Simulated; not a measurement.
Ac II, configuration [Rn] 7p2 (not the ground configuration). All-electron calculation, Dirac Kohn-Sham, PBE, spin-unpolarised, spherical densities, finite nucleus; open shells fill j = l - 1/2 first; Fermi nuclear charge, rms radius 5.6697 fm. Program: a radial shooting solver on a logarithmic mesh with Libxc functionals.

Spin-orbit splittings of the eigenvalues, e(l+1/2) - e(l-1/2), with zeta = 2 splitting/(2l+1) and mean radii in bohr:

shell  occ.  splitting (eV)  zeta (eV)  <r> j=l-1/2  <r> j=l+1/2
2p        6            3249       2166      0.04833      0.05815
3p        6           741.9      494.6       0.1455       0.1632
3d       10           153.1      61.24       0.1410       0.1463
4p        6           190.0      126.7       0.3365       0.3724
4d       10           35.24      14.10       0.3710       0.3819
4f       14           8.876      2.536       0.3761       0.3817
5p        6           42.62      28.41       0.7480       0.8280
5d       10           6.173      2.469       0.9447       0.9743
6p        6           6.906      4.604        1.790        2.009
7p        2          0.8956     0.5971        4.652        5.104

The run behind this took 0.24 s on one thread (processor not recorded).
